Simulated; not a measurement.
C$_{2}$H$_{9}$AlNP (SMILES C[N](C)[AlH][PH2]), singlet, at a GFN2-xTB geometry (such geometries of metal compounds can be far from the true shape), atoms displaced at random by about 0.03 Å a coordinate; PBE/STO-3G, gradient.

The program was given this input:
Input:
```yaml
crystal:
  periodic: [false, false, false]
  atoms:
    - {symbol: Al, position_ang: [-0.77382629, -0.20030722, -0.45752052]}
    - {symbol: H, position_ang: [-1.72204451, -1.08183700, -1.21740914]}
    - {symbol: N, position_ang: [0.65281877, -0.96659867, 0.17076850]}
    - {symbol: C, position_ang: [1.73139269, -0.32286219, 0.90397136]}
    - {symbol: C, position_ang: [0.85058184, -2.45503296, -0.01663222]}
    - {symbol: H, position_ang: [1.95034085, -0.75056275, 1.80769603]}
    - {symbol: H, position_ang: [2.70090065, -0.47412819, 0.37121318]}
    - {symbol: H, position_ang: [1.57995088, 0.73028018, 0.96128230]}
    - {symbol: H, position_ang: [1.77542870, -2.65042445, -0.56112471]}
    - {symbol: H, position_ang: [1.02635851, -2.97182846, 0.93193208]}
    - {symbol: H, position_ang: [-0.00511022, -2.85150920, -0.51959429]}
    - {symbol: P, position_ang: [-1.03504393, 2.12986584, -0.07706742]}
    - {symbol: H, position_ang: [-2.09065115, 2.12640871, -0.98525432]}
    - {symbol: H, position_ang: [-0.11586058, 2.33826046, -1.08691849]}
basis:
  gaussian:
    orbitals: STO-3G
hamiltonian:
  xc: pbe
output: {forces: true}
```

**Question.** Write the output that the program gives for this input, abridged.

**Answer.** 
```
Functional definition: PBE
528 factors; integrals over basis functions are off by at most 5.1e-5 eV
mean field evaluation 1: about -19350.9273 eV, gradient 2.6e1 eV
mean field evaluation 2: about -19340.3437 eV, gradient 6.6e1 eV
mean field evaluation 4: about -19353.2048 eV, gradient 2.2e0 eV
mean field evaluation 8: about -19353.1111 eV, gradient 5.8e-2 eV
mean field -19353.11114887 eV, -711.2137167109 hartree, gradient 6.5e-5 eV, S^2 0.000000; 0 other end points of the search recorded, 0 dependent functions left out
the calculation of the forces begins
reference -19353.11117585 eV, -711.2137177025 hartree; 28, 28 occupied and 14, 14 virtual orbitals, 528 factors
Total energy: -19353.11117585 eV, -711.2137177025 hartree
Atom 0 at    -0.773826    -0.200307    -0.457521 Å, force    -0.536154     2.348795     0.299383 eV/Å
Atom 1 at    -1.722045    -1.081837    -1.217409 Å, force    -0.160034    -0.204674    -0.069574 eV/Å
Atom 2 at     0.652819    -0.966599     0.170768 Å, force    -1.012169    -1.294938    -0.340178 eV/Å
Atom 3 at     1.731393    -0.322862     0.903971 Å, force     1.296443    -0.195103    -3.887109 eV/Å
Atom 4 at     0.850582    -2.455033    -0.016632 Å, force     1.215068     1.931112     1.033436 eV/Å
Atom 5 at     1.950341    -0.750563     1.807696 Å, force     0.204364    -1.479182     4.226799 eV/Å
Atom 6 at     2.700901    -0.474128     0.371213 Å, force     0.129655     0.275082    -0.376117 eV/Å
Atom 7 at     1.579951     0.730280     0.961282 Å, force    -0.406747     1.723836     0.453759 eV/Å
Atom 8 at     1.775429    -2.650424    -0.561125 Å, force     0.590143    -0.191765    -0.988297 eV/Å
Atom 9 at     1.026359    -2.971828     0.931932 Å, force    -0.393261    -0.347154     0.872467 eV/Å
Atom 10 at    -0.005110    -2.851509    -0.519594 Å, force    -1.151033    -0.816798    -0.807239 eV/Å
Atom 11 at    -1.035044     2.129866    -0.077067 Å, force     0.073163    -2.287062     1.114762 eV/Å
Atom 12 at    -2.090651     2.126409    -0.985254 Å, force    -0.581643     0.164572    -0.602210 eV/Å
Atom 13 at    -0.115861     2.338260    -1.086918 Å, force     0.732205     0.373278    -0.929881 eV/Å
Dipole moment:     0.108224    -0.223802    -0.058329 e Å
```
